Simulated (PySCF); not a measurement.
Positional isomers: butadiene amino+boryl. Isolated molecules, 0 K electronic values unless said otherwise. One relaxed conformer stands for each flexible species; it need not be the lowest. Strings in code marks are SMILES. All members: neutral, multiplicity 1. Level: B3LYP-D3(BJ)/def2-TZVP // PBE0-D4/def2-TZVP (PySCF), beside PBE-D3(BJ)/def2-TZVP // PBE0-D4/def2-TZVP (PySCF) at the same geometries. B3LYP has the VWN-RPA correlation part, as in Gaussian. Delta-SCF ions had no search for a lower state.  The removal energy is E(N − 1 electrons) − E(N electrons) at the parent's geometry.

```
species         vertical ionisation energy (Delta-SCF), PBE (eV)  vertical ionisation energy (Delta-SCF), B3LYP-D3(BJ) (eV)
--------------  ------------------------------------------------  ---------------------------------------------------------
`B/C(N)=C\C=C`                                              7.61                                                       7.61
`B/C(N)=C/C=C`                                              7.77                                                       7.77
`B/C=C/C=C/N`                                               7.78                                                       7.76
`B/C=C\C=C/N`                                               7.80                                                       7.78
`B/C=C/C=C\N`                                               7.86                                                       7.83
`B/C=C/C(=C)N`                                              8.31                                                       8.34
`B/C=C(/N)C=C`                                              8.41                                                   withheld
```

Question: Fit y = a + b·x, y being the vertical ionisation energy (Delta-SCF) at the first level, to the 6 complete rows by least squares, with x = the PBE value in eV. Give a, b and the rms residual, and predict the withheld value.

Answer: Means of the 6 rows: x̄ = 7.855, ȳ = 7.8483 eV. Σ(x − x̄)² = 0.28295 and Σ(x − x̄)(y − ȳ) = 0.29905, so b = 1.057 and a = ȳ − b·x̄ = -0.454 eV. The rms residual is 0.015 eV. At x = 8.41 the line gives 8.44 eV, outside the range of the fitted rows. The run for `B/C=C(/N)C=C` gave 8.40 eV, so the line is off by 0.04 eV, more than twice the rms residual.

Codes: PySCF.
